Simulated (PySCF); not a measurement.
Estimate the missing entries of this data sheet.

Compound: InH2(nPr), C3H9In.
SMILES: `CC[CH2][InH2]`

```tsv
property	level	value
rotational constants A, B, C	PBE0-D3(BJ)/def2-SVP	20.095, 1.264, 1.244 GHz
dipole moment	B3LYP/def2-SVPD	0.88 D
HOMO energy	B3LYP/def2-SVPD	-6.94 eV
LUMO energy	B3LYP/def2-SVPD	-1.88 eV
lowest singlet excitation	TDDFT B3LYP/def2-SVPD	4.03 eV (307 nm, f = 0.002)
lowest triplet excitation (Tamm–Dancoff)	TDA B3LYP/def2-SVPD	?
static isotropic polarisability	B3LYP/def2-SVPD	80.7 au
vertical ionisation energy	ΔSCF B3LYP/def2-SVPD	?
13C chemical shifts (computed TMS as zero) by class	GIAO KT2/pcSseg-1 (def2-TZVP on In)	26.6 (1 C), 22.3 (1 C), 21.8 (1 C) ppm
1H chemical shifts (computed TMS as zero) by class	GIAO KT2/pcSseg-1 (def2-TZVP on In)	?
```

The electronic properties come from PySCF, for the isolated species, density fitting. Isolated species at its PBE0-D3(BJ)/def2-SVP geometry (one conformer only). Atoms past krypton carry effective core potentials; spin–orbit coupling is left out. Atoms bound to In lack the heavy atom's spin–orbit term in their shielding, so their NMR values are less reliable. NMR classes are plain means over equivalent atoms (diastereotopic ones count apart unless rotation or inversion swaps them), as if these changed places fast; in this geometry the members of some classes differ.

Problem. What is the vertical ionisation energy?

Solution. 9.03 eV.

Problem. The lowest triplet excitation (Tamm–Dancoff)?

Solution. 3.77 eV.

Problem. What are the 1H chemical shifts (computed TMS as zero) by class?

Solution. 6.92 (2 H), 1.48 (2 H), 1.35 (2 H), 1.08 (3 H) ppm.

The dipole matches unit charges of opposite sign 0.18 Å apart (1 e·Å = 4.8032 D). In wavenumbers S1 is 32500 cm⁻¹ (1 eV = 8065.54 cm⁻¹). No computed singlet falls in the visible range (750 to 380 nm, 1.65 to 3.26 eV); S1 lies 0.77 eV above its blue end.

Wall-clock times with 13 atoms in the input: KT2/pcSseg-1 In:def2-TZVP NMR shielding, 14 s; PBE0-D3(BJ)/def2-SVP geometry optimisation, 18 s; TDDFT B3LYP/def2-SVPD, 40 s. They ran on one thread (processor not recorded). This isn't a like-for-like benchmark.
